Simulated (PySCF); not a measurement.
Finite-field polarisability of Rn+ (radon, charge +1)

[Xe] 4f14 5d10 6s2 6p5, 2P determinant. Computed with PySCF 2.14 in aug-cc-pVQZ-PP with ECP60MDF (7s7p5d3f2g, 92 functions), with a scalar-relativistic core potential. Frozen: 5s2 5p6 5d10. Energy changes in a uniform field (μhartree):

| axis | F (au) | HF | MP2 | CCSD | CCSD(T) |
| --- | --- | --- | --- | --- | --- |
| x | 0.0031 | -98.338 | -99.900 | -99.740 | -100.029 |
| x | 0.0062 | -393.415 | -399.666 | -399.028 | -400.183 |
| y | 0.003 | -99.780 | -101.354 | -101.002 | -101.348 |
| y | 0.006 | -399.214 | -405.515 | -404.108 | -405.494 |

By symmetry the remaining axis equals y.

Task: Derive α along x at CCSD(T) from the two fields.

Result: With ΔE = −αF²/2 − γF⁴/24, α = −(16 ΔE(F) − ΔE(2F))/(6F²) = 20.82 bohr³.

Task: And the mean polarisability at each level?

Result: The components xx, yy, zz at CCSD(T) are 20.82, 22.52, 22.52, the third axis being equal by symmetry to one of the two computed. Means: HF 21.60, MP2 21.94, CCSD 21.88, CCSD(T) 21.95 bohr³.

Spin-orbit coupling, absent here, splits the open shell strongly.
